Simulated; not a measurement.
Consider the isomerisation: `C[SiH](O)O[SiH3]` → `OC[SiH2][SiH2]O`.

Program: an electronic-structure code. Geometries: PBE0-D4/def2-TZVP. ΔE: electronic, gas phase. CCSD(T)/CBS is the MP2 limit (def2-TZVPP, def2-QZVPP) plus CCSD(T) − MP2 in def2-TZVPP, frozen cores. Functionals use def2-TZVPP. HSE06 is defined as in plane-wave codes. Each species was taken in one conformer, which may not be the lowest.

```csv
level,ΔE (eV)
HSE06-D4,3.38
PBE-QIDH,3.62
BHLYP,3.78
SCS-MP2/def2-TZVPP,3.79
```

Question: What does CCSD(T)/CBS give? (An estimate is asked.)

Answer: the program gave: +3.66 eV. The listed levels differ from it by -0.28, -0.04, 0.12, 0.13 eV.

Question: What do rigid-rotor, harmonic-oscillator terms from PBE0-D4/def2-TZVP frequencies (298.15 K, 1 bar) make of the CCSD(T)/CBS value? (Estimate.)

Answer: the program gave: ΔZPE = 0.00 eV, ΔH = +3.67 eV, ΔS = -4 J/(mol·K), ΔG = +3.68 eV. Modes under 50 cm⁻¹ make the entropy rough.

Largest T1 diagnostic among the species: 0.012.

From r2SCAN to r2SCAN0 (25 % exact exchange), in def2-TZVPP and without D4, ΔE moves by +0.07 eV. At CCSD(T), def2-SVP lies −0.27 eV from the extrapolated value and def2-TZVPP −0.02 eV.

CCSD(T)/CBS has its own doubt, a few kJ/mol and more with outer-core shells, so smaller differences from it don't rank the levels.

Wall times of runs on species here (13 atoms): PBE0-D4/def2-TZVPP single point (2 runs), 3.4 to 4.1 s each; MP2/def2-QZVPP single point (2 runs), 28 to 33 s each; PBE0-D4/def2-TZVP relaxation (2 runs), 41 to 49 s each; CCSD(T)/def2-TZVPP single point (2 runs), 4.3 to 4.8 min each. They ran on 4 threads of Arm Neoverse V1 or Arm Neoverse V2. The hosts were shared, and the program was a development build.
